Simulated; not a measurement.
Cost and result up the ladder for GaMe2(iPr) (C₅H₁₃Ga) (19 atoms). Total charge 0; singlet. Geometry: PBE0-D4/def2-SVP.

Cartesian coordinates in Å:
```
C -0.4715 -2.2110 -0.4103
C 1.7754 -0.9791 1.8557
C -0.0430 1.1624 -0.1902
C -1.4636 1.5052 0.2594
C 0.0968 1.2795 -1.7071
Ga 0.4435 -0.6717 0.4294
H 0.1692 -2.6178 -1.2125
H -1.4334 -1.9344 -0.8687
H -0.6423 -3.0287 0.3074
H 1.2562 -1.0064 2.8299
H 2.5261 -0.1762 1.9107
H 2.2921 -1.9442 1.7398
H 0.6541 1.8751 0.2849
H -1.5751 1.4949 1.3566
H -2.2044 0.7973 -0.1515
H -1.7651 2.5121 -0.0844
H -0.1945 2.2843 -2.0654
H 1.1293 1.1031 -2.0514
H -0.5497 0.5555 -2.2324
```

The program on 4 threads of Arm Neoverse V2 on a shared host. Times are rough, and most runs start from the orbitals of an earlier one. CAM-B3LYP-D4/def2-TZVP serves as the yardstick here, not as an exact answer. Differences are given only for rows in sets of like size (and for xTB, whose basis is part of the method), since another set adds its own error. Binding counts from free atoms at the same level (C triplet, Ga doublet, H doublet; other spins of the atoms weren't run), without zero-point energy or a counterpoise term.

Correlated methods freeze 14 core orbitals; core or outer-core shells of Ga are correlated, in sets that lack core-valence functions. Another isomer (singlet) lies 0.06 eV lower at PBE0-D4/def2-TZVP; other spin states weren't run for this one.

Correlated methods converge slowly with the basis.

```
                         level  functions  wall time  binding energy per atom (eV)  difference from CAM-B3LYP-D4/def2-TZVP (eV)
               PBE-D4/def2-SVP        167      2.2 s                          3.92                                            –
              PBE0-D4/def2-SVP        167      3.4 s                          3.90                                            –
                  HF/def2-TZVP        281      4.4 s                          2.92                                        -0.95
PBE-D4/def2-TZVP (with forces)        281      4.7 s                          3.90                                         0.04
                 MP2/def2-TZVP        281        7 s                          3.76                                        -0.10
             PBE0-D4/def2-TZVP        281      7.5 s                          3.87                                         0.00
        CAM-B3LYP-D4/def2-TZVP        281      7.5 s                          3.86                                         0.00
           r2SCAN-D4/def2-TZVP        281      8.5 s                          3.86                                         0.00
              B97M-V/def2-TZVP        281       18 s                          3.85                                        -0.02
```
